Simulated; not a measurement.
Reactions of C3H6BF, SMILES `BC(C)=CF`.

Gas-phase electronic energies from the program, PBE0-D4/def2-TZVP geometries. CBS: MP2 limit from def2 TZ/QZ plus the TZ coupled-cluster correction, frozen cores. This one scheme is used for every species. Double bonds are as drawn, so ΔE can hold a change between cis and trans. DFT in def2-TZVPP. For As outer-core shells are correlated without core-valence functions, which leaves a few kJ/mol of doubt a bond. Scalar relativity is left out up to krypton. One conformer a species, not always the lowest.

```json
{"reaction": "`B/C(C)=C/F` + CH₃OH → `C/C(=C/F)CO` + BH₃", "CCSD(T)/CBS(def2) (eV)": "0.68"}
{"reaction": "`B/C(C)=C/F` + `COC(O)S` → `BSC(O)OC` + `C/C=C\\F`", "CCSD(T)/CBS(def2) (eV)": "?"}
{"reaction": "`B/C(C)=C/F` + `C=N` → `BN=C` + `C/C=C\\F`", "CCSD(T)/CBS(def2) (eV)": "-0.81"}
{"reaction": "`B/C(C)=C/F` + `C1O[AsH][SiH2]1` → `BC1O[AsH][SiH2]1` + `C/C=C\\F`", "CCSD(T)/CBS(def2) (eV)": "0.16"}
{"reaction": "`B/C(C)=C/F` + `N=C=O` → `BN=C=O` + `C/C=C\\F`", "CCSD(T)/CBS(def2) (eV)": "-0.74"}
{"reaction": "`B/C(C)=C/F` + `FBBF` → `BB(F)BF` + `C/C=C\\F`", "CCSD(T)/CBS(def2) (eV)": "0.65"}
{"reaction": "`B/C(C)=C/F` + CH₃OH → `CO/C(C)=C\\F` + BH₃", "CCSD(T)/CBS(def2) (eV)": "1.10"}
{"reaction": "`B/C(C)=C/F` + `B1CCN1` → `BC1BNC1` + `C/C=C\\F`", "CCSD(T)/CBS(def2) (eV)": "?"}
```

Q: Fill in the missing values. (An estimate is asked.)

A: the program gave: `B/C(C)=C/F` + `COC(O)S` → `BSC(O)OC` + `C/C=C\F`: -0.74 eV; `B/C(C)=C/F` + `B1CCN1` → `BC1BNC1` + `C/C=C\F`: +0.07 eV.

Largest T1 diagnostic: 0.018, for `N=C=O`.

Wall times of runs on species here (4 to 13 atoms): PBE0-D4/def2-TZVPP single point (18 runs), 0.45 to 4 s each on 2 to 4 threads, plus one NVIDIA H100 GPU for one of the runs; CCSD(T)/def2-TZVPP single point (18 runs), 0.85 s to 6.7 min each on 2 to 4 threads, plus one NVIDIA H100 GPU for one of the runs. They ran on various AMD EPYC, Arm Neoverse and Intel Xeon processors (where recorded). Some hosts and some GPUs were shared with other jobs. The program was a development build.
